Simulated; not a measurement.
Results of a calculation; reference values are marked as such.
Q: Species: Pa2+. Configuration: [Rn] 5f2 6d1. Level of theory: Dirac Kohn-Sham, LDA (Slater exchange, Perdew-Wang correlation), spin-unpolarised, spherical densities, point nucleus; open shells are shared between the two j in proportion to 2j + 1 (a radial shooting solver on a logarithmic mesh with Libxc functionals).

Spin-orbit splittings of the eigenvalues, e(l+1/2) - e(l-1/2), with zeta = 2 splitting/(2l+1) and mean radii in bohr:

shell  occ.  splitting (eV)  zeta (eV)  <r> j=l-1/2  <r> j=l+1/2
2p        6            3624       2416      0.04661      0.05671
3p        6           832.4      554.9       0.1407       0.1589
3d       10           169.9      67.96       0.1370       0.1424
4p        6           216.0      144.0       0.3243       0.3608
4d       10           39.84      15.93       0.3581       0.3691
4f       14               ?          ?       0.3597       0.3652
5p        6           50.61      33.74       0.7111       0.7910
5d       10           7.446      2.979       0.8916       0.9204
5f        2          0.7258     0.2074        1.524        1.568
6p        6           8.329      5.553        1.688        1.918
6d        1          0.6463     0.2585        2.742        2.844
7p        0           1.325     0.8835        4.164        4.613

Estimate the 4f splitting.

A: 10.27 eV (zeta = 2.934 eV).

Timing: the run behind this took 0.28 s of wall time on one thread (processor not recorded).
